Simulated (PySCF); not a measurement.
Species: C4H5ClSi2 (charge +1 and doublet state).
Cartesian coordinates in Å at the GFN2-xTB level; atoms count from 1:
```xyz
12
C4H5ClSi2 angstrom
C      3.4550    0.4624   -0.7117
C      2.6179    0.0101    0.0320
Si     1.3750   -0.6961    1.1932
Cl     1.3696    0.1270    3.0082
C     -0.2873   -0.3708    0.3414
C     -1.3445   -0.1428   -0.1844
Si    -2.9635    0.4191   -0.9940
H      4.1910    0.8503   -1.3602
H      1.3490   -2.1661    1.1800
H     -3.0883    1.8707   -1.0924
H     -3.8982   -0.1516   -0.0146
H     -2.7745   -0.2128   -2.3063
```

The hyperfine couplings belong to this conformer and change with its torsions.

As a line formula: `[SiH3]C#C[Si@@H]([C]=[CH+])Cl` [radical] (charge +1).

Method used: PySCF 2.14.0, UKS B3LYP, pcH-1 on C Cl H Si, non-relativistic, mean-field spin-orbit, GIAO. Isolated species at its GFN2-xTB geometry, gas phase. A GFN2-xTB geometry isn't a minimum of the functional, and hyperfine couplings can be far from their values at a DFT geometry, by a factor of two or more for some ions and for spin on atoms past the first row. Stability of the SCF solution: not tested.

Q: Predict the first-order ENDOR lines of H9, H10/H11/H12 and H8 under fast tumbling at B = 342.5 mT (X band).

A: For S = 1/2 in fast tumbling each set of equivalent nuclei gives two lines, ν± = |νn ± a/2| to first order, with νn = g_N μN B/h and μN/h = 7.62259 MHz/T.

| nuclei | isotope | g_N | νn (MHz) | a_iso (MHz) | lower line (MHz) | upper line (MHz) |
| --- | --- | --- | --- | --- | --- | --- |
| H9 | 1H | 5.5857 | 14.58 | 191.37 | 81.10 | 110.27 |
| H10/H11/H12 | 1H | 5.5857 | 14.58 | 64.93 | 17.88 | 47.05 |
| H8 | 1H | 5.5857 | 14.58 | -8.27 | 10.45 | 18.72 |

Q: Which pairs are centred on the nuclear Larmor frequency, and which on half the coupling?

A: Centred on νn, since |a| < 2νn: H8. Centred on |a|/2 and split by 2νn: H9 and H10/H11/H12.

Means are taken over nuclei equivalent by connectivity, which assumes that they swap fast. The three 1H nuclei of mean +64.9 MHz run from 35.5 to 104.4 MHz in the frozen geometry.

The SMILES draws the unpaired electron on C2; the largest computed Mulliken spin population is on C5 (0.34 against 0.10).

Time and hardware: the PySCF run behind this (12 atoms in its input) took 1.7 min (wall time) on one thread of Arm Neoverse V1, with a peak memory of 0.95 GiB. The host was shared with other jobs, which can slow a run.
